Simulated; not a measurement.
`C[O][Sn]([NH2])([F])[F]` + H–F → `C[O][Sn]([F])([F])[F]` + NH₃ at 298.15 K and 1 bar (ligand exchange at the Sn–N bond).

Computed with an electronic-structure code on PBE0-D4/def2-TZVP structures; ΔE is electronic, products minus reactants. CCSD(T)/CBS adds triple-zeta CCSD(T) − MP2 to the extrapolated MP2 energy (def2 sets, frozen cores). This one scheme is used for every species. Elements past krypton have def2 core potentials. For Sn outer-core shells are correlated without core-valence functions, which leaves a few kJ/mol of doubt a bond. Each species was taken in one conformer, which may not be the lowest.

```
                  species  CCSD(T)/CBS energy (Eh)  H − E (kJ/mol)  S (J/(mol·K))
`C[O][Sn]([NH2])([F])[F]`               -584.63463           214.5          419.2
                      H–F               -100.39570            33.5          173.6
  `C[O][Sn]([F])([F])[F]`               -628.53137           150.6          403.6
                      NH₃                -56.50880           100.5          192.4
```

H − E and S are ideal-gas, rigid-rotor, harmonic terms from PBE0-D4/def2-TZVP, for one conformer and one mirror image of each species. 1 Eh = 2625.50 kJ/mol, R = 8.31446 J/(mol·K).

**Question.** By hand: ΔE, ΔH, ΔS and ΔG.

**Answer.** ΔE = (-628.53137) + (-56.50880) − (-584.63463) − (-100.39570) = -0.00984 Eh = -25.8 kJ/mol. Δ(H − E) = 150.6 + 100.5 − 214.5 − 33.5 = 3.1, so ΔH = -22.7 kJ/mol. ΔS = 403.6 + 192.4 − 419.2 − 173.6 = 3.2 J/(mol·K). ΔG = -22.7 − 298.15 × (3.2)/1000 = -23.7 kJ/mol.

**Question.** By hand: the equilibrium constant, and the temperature at which ΔG would vanish if ΔH and ΔS stayed fixed.

**Answer.** log₁₀ K = −ΔG/(RT ln 10) = 4.2. ΔH and −TΔS have one sign here, so there is no such temperature.

The number of gas molecules stays the same, so ΔS is small and ΔH decides. A doubt of 5 kJ/mol in ΔE shifts log₁₀ K by 0.9 here. Other conformers and mirror images would add mixing entropy, several J/(mol·K) or more a flexible species. Modes under 60 cm⁻¹, often nearly free rotors, make the harmonic entropy too high. These are equilibria of isolated gas molecules and say nothing of rates. Largest T1 diagnostic: 0.015 (customary marks: 0.02 for closed shells, 0.045 for open ones).

ΔS is within the doubt of such terms, so its sign, and with it that verdict, could turn.

Wall times of runs on species here (2 to 11 atoms): PBE0-D4/def2-TZVP relaxation (4 runs), 0.76 to 48 s each on 2 to 4 threads, plus one NVIDIA H100 GPU for one of the runs; PBE0-D4/def2-TZVP vibrational analysis (4 runs), 1.2 s to 2.4 min each on 2 to 4 threads, plus one NVIDIA H100 GPU for one of the runs. The processor was AMD EPYC 7R13 (where recorded). Some hosts and some GPUs were shared, and the program was a development build.
